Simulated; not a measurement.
All-electron atom: Lr XC in [Ne] 3s2 3p2 (the NIST ground configuration).

Calculated with a radial shooting solver on a logarithmic mesh with Libxc functionals: scalar-relativistic Kohn-Sham, BLYP, spin-polarised, spherical densities, point nucleus; open shells are filled with parallel spins first (spin-orbit coupling, left out, can overturn this in heavy ions).

Energy parts (eV):
| part | energy |
|---|---|
| total | -705871.03 |
| kinetic | 951306.28 |
| electron-nucleus | -1697061.35 |
| Hartree | 46667.91 |
| exchange-correlation | -6783.86 |

Orbitals (lengths in bohr, moments of r in powers of bohr; r(90%) holds 90 % of the orbital's charge):
orbital  occ.  eigenvalue (eV)  r(90%)
1s up       1        -163656.3  0.0214
1s down     1        -163644.2  0.0214
2s up       1        -39124.17  0.0743
2s down     1        -39114.90  0.0743
2p up       3        -32762.70  0.0749
2p down     3        -32750.18  0.0749
3s up       1        -15687.99   0.171
3s down     1        -15646.61   0.171
3p up       2        -13872.48   0.180
3p down     0        -13831.49   0.180

The highest occupied level is 3p up at -13872.5 eV. Summed over all electrons, <r^2> = 0.08611 bohr^2, which gives a Langevin (diamagnetic) susceptibility term of -0.0682 x 10^-6 cm^3/mol.

Time and hardware: the calculation behind this took 0.17 s of wall time on one thread (processor not recorded).
